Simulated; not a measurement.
Reactions of `O[SiH2]N[SiH](O)O`.

Computed with an electronic-structure code on PBE0-D4/def2-TZVP structures; ΔE is electronic, products minus reactants. CBS: MP2 limit from def2 TZ/QZ plus the TZ coupled-cluster correction, frozen cores. This one scheme is used for every species. No spin–orbit coupling; open shells (•) take unrestricted orbitals. Elements past krypton have def2 core potentials. For Hf outer-core shells are correlated without core-valence functions, which leaves a few kJ/mol of doubt a bond. One conformer a species, not always the lowest.

(1) Order these by ΔE at CCSD(T)/CBS, lowest first. (Estimate.)
A. `O[SiH2]N[SiH](O)O` + H–F → `O[SiH](O)N[SiH2]F` + H₂O
B. `O[SiH2]N[SiH](O)O` → `[NH][SiH2]O`• + `O[SiH]O`•
C. `O[SiH2]N[SiH](O)O` + CH₄ → `C[SiH2]N[SiH](O)O` + H₂O
D. `O[SiH2]N[SiH](O)O` + `NB(O)Cl` → `O[SiH](O)N[SiH2]Cl` + `NB(O)O`
E. `O[SiH2]N[SiH](O)O` + `CN([SiH3])[SiH2]Cl` → `CN([SiH3])[SiH2]O` + `O[SiH](O)N[SiH2]Cl`
F. `O[SiH2]N[SiH](O)O` + `[F][Hf]([F])([F])[Cl]` → `O[SiH2]N[SiH](O)Cl` + `[OH][Hf]([F])([F])[F]`

Largest T1 diagnostic: 0.016, for `[OH][Hf]([F])([F])[F]`.

## Answers

(1) A (-0.43 eV), D (-0.20 eV), E (+0.09 eV), F (+0.37 eV), C (+1.18 eV), B (+5.55 eV).

Wall-clock times of runs on species here: PBE0-D4/def2-TZVP vibrational analysis (10 runs), 0.8 s to 2.7 min each. They ran on 2 to 4 threads of various AMD EPYC, Arm Neoverse and Intel Xeon processors (where recorded). Some shared hosts; development build.
